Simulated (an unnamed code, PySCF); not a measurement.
System: CH$_{5}$O$_{3}$Si, charge 0, multiplicity 2. It need not be the lowest isomer of its formula. SMILES: [CH2][Si](O)(O)O
Geometry from a B3LYP-D3(BJ)/def2-TZVP (unnamed code) optimisation:
```
Si
O 1 1.6388
H 2 0.9609 1 117.36
O 1 1.6429 2 108.59 3 -42.90
H 4 0.9606 1 116.68 2 141.88
O 1 1.6507 2 113.94 3 71.99
H 6 0.9602 1 117.79 2 67.19
C 1 1.8300 2 105.11 3 -165.76
H 8 1.0834 1 122.58 2 9.49
H 8 1.0842 9 114.95 1 -177.96
```
Charge 0, spin multiplicity 2.

Property: atomisation energy (electronic, to ground-state atoms), in eV. Cores are frozen in the correlated levels unless marked. UHF or UKS for open shells. Spin-orbit coupling is left out. No relativistic terms. The coupled-cluster limit lacks core correlation, which all-electron functionals hold. CBS marks a two-point X^-3 extrapolation of the correlation energy; Hartree-Fock from the larger set. The bracket is a focal-point correction in the basis named.

```tsv
level	program	atomisation energy (eV)
HF/STO-3G	unnamed code	28.40
HF/cc-pV(D+d)Z	unnamed code	28.11
SVWN5/def2-TZVPD	unnamed code	47.22
B3LYP-D4/def2-TZVPD	unnamed code + dftd4	40.92
B3LYP/def2-TZVPD	unnamed code	40.59
PBE0/6-31G*	unnamed code	39.50
PBE0/def2-QZVPP	unnamed code	40.78
TPSSh-D3(BJ)/def2-TZVPD	PySCF + dftd3	40.64
TPSSh-D4/def2-TZVPD	PySCF + dftd4	40.67
TPSSh/def2-TZVPD	PySCF	40.42
M06-2X/def2-TZVPD	PySCF	41.37
LC-wPBE/def2-TZVPD	unnamed code	40.96
B2PLYP-D3(BJ)/def2-TZVPD	unnamed code + dftd3	40.73
B2PLYP-D4/def2-TZVPD	unnamed code + dftd4	40.71
MP2/cc-pV(T+d)Z	unnamed code	41.16
SCS-MP2/STO-3G	unnamed code	32.63
CCSD/STO-3G	unnamed code	33.21
CCSD(T)/STO-3G	unnamed code	33.33
CCSD(T)/6-31G*	unnamed code	36.43
RI-MP2/CBS(cc-pV(T+d)Z,cc-pV(Q+d)Z)+[CCSD(T)-MP2]/cc-pV(D+d)Z	unnamed code	41.50
RI-MP2/CBS(cc-pV(T+d)Z,cc-pV(Q+d)Z)+[CCSD(T)-MP2]/cc-pV(T+d)Z	unnamed code	41.44
```
